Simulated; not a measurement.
Os3+, configuration [Kr] 4d10 4f14 5s1 5p6 5d5 6d1 (not the ground configuration). All-electron calculation, Dirac Kohn-Sham, BLYP, spin-unpolarised, spherical densities, point nucleus; open shells fill j = l - 1/2 first. Program: a radial shooting solver on a logarithmic mesh with Libxc functionals.

Radial electron density D(r) = 4 pi r^2 rho(r):

```
   r/bohr * D(r) (the largest magnitude, 140, reaches the edge; | marks zero)
 0.002308 |           *
 0.003178 |                *
 0.004342 |                       *
 0.005931 |                               *
 0.008103 |                                      *
  0.01107 |                                          *
  0.01512 |                                         *
  0.02066 |                                     *
  0.02823 |                                      *
  0.03856 |                                               *
   0.0531 |                                                      *
  0.07255 |                                                *
  0.09911 |                                          *
   0.1354 |                                                *
    0.185 |                                             *
   0.2527 |                            *
   0.3452 |                             *
   0.4717 |                            *
   0.6444 |              *
   0.8874 |       *
    1.212 |    *
    1.656 | *
    2.263 |*
    3.091 *
    4.223 *
    5.769 *
    7.881 *
    10.77 *
```

D(r) has 4 maxima, at r = 0.0121, 0.0544, 0.151, 0.402 bohr, and minima at 0.0235, 0.0983, 0.283 bohr, inside which lie 2.02, 11.12, 29.94 electrons.

Time and hardware: the calculation behind this took 0.19 s (wall time) on one thread (processor not recorded).
